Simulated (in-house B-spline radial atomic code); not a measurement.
# How G0W0 and RPA depend on the start: the tennessine ion Ts⁶⁺

Configuration [Rn] 5f14 6d10 7s1, highest spin. Computed with an all-electron radial atomic-structure program (B-spline basis): all electrons, scalar-relativistic (spin-free one-electron X2C), finite nucleus, each spin shell either full or empty, empty states to l = 9 with an (l + 1/2)⁻⁴ tail; G0W0 by contour deformation at full frequency.

The configuration is carried over from the isoelectronic series.

Without the two-electron picture change, the correlation of inner shells comes somewhat too large for so heavy an element.

```
            start  mean-field 7s up (eV)  G0W0 (eV)  QP weight  RPA correlation (Eh)
     Hartree-Fock                 -89.21     -91.06      0.978               -10.645
         LDA VWN5                 -84.90     -91.25      0.957               -11.213
              PBE                 -84.51          ?          ?                     ?
             PBE0                 -85.99     -91.14      0.967               -11.057
           r2SCAN                 -84.91     -91.17      0.961               -11.104
            HSE06                 -85.53     -91.15      0.966               -11.066
  B3LYP (VWN-RPA)                 -85.79     -91.23      0.965               -11.088
             SCAN                 -84.59     -91.13      0.962               -11.127
             TPSS                 -84.38     -91.17      0.958               -11.188
        BHandHLYP                 -87.35     -91.16      0.972               -10.914
        CAM-B3LYP                 -87.51          ?          ?                     ?
          LC-wPBE                 -88.80     -91.18      0.973               -11.065
            wB97X                 -88.17     -91.10      0.973               -11.024
           PBEsol                 -84.60     -91.19      0.957               -11.211
             BLYP                 -84.43     -91.26      0.956                -11.21
          r2SCAN0                 -86.33     -91.15      0.969               -10.985
LDA exchange-only                 -83.42     -91.32      0.952               -11.213
```

Task: What G0W0 level, weight and RPA correlation energy follow from the PBE start?

Result: G0W0 level -91.18 eV, weight 0.957, RPA correlation -11.209 hartree.

Task: What G0W0 level, weight and RPA correlation energy follow from the CAM-B3LYP start?

Result: G0W0 level -91.24 eV, weight 0.970, RPA correlation -11.04 hartree.

Task: How much of the dependence on the start does G0W0 remove?

Result: The mean-field levels span 5.8 eV and the G0W0 levels 0.262 eV.

Cost: 16 timed runs behind this needed 12 to 18 s of wall time each (median 16 s), on one thread (processor not recorded).
